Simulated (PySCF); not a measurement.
C$_{3}$H$_{6}$NO, doublet, geometry from GFN2-xTB, with bond 8-1 at 1.3 times its length.

Input for PySCF:
```python
from pyscf import gto, scf, dft

mol = gto.M(
    atom='''
C     1.59032029   -0.66595976    0.14431730
N     0.22700443   -0.20733053    0.01518478
C    -0.77581277   -1.25726267   -0.14671598
C    -0.06607100    1.07145081    0.04435012
O    -1.10281318    1.68342370   -0.04115406
H     2.25099216    0.19020887    0.25891250
H     1.69098667   -1.31572877    1.01771692
H     1.97522738   -1.40021432   -1.01003873
H    -1.75386421   -0.79016301   -0.23269650
H    -0.56778087   -1.83686848   -1.04829343
H    -0.76388112   -1.92212378    0.71923980
''',
    basis='sto-3g',
    spin=1,
    verbose=4,
)

mf = dft.UKS(mol)
mf.xc = 'lda,vwn'
mf.kernel()
```

Problem. What does this run give for the dipole moment, HOMO energy, total energy, number of basis functions?

Solution. 
| Property | Result |
|---|---|
| dipole moment | 2.80 D |
| HOMO energy | -0.27 eV |
| total energy | -242.5071 Eh |
| number of basis functions | 31 |

These values belong to the state on which the SCF converged, which isn't shown to be the lowest.
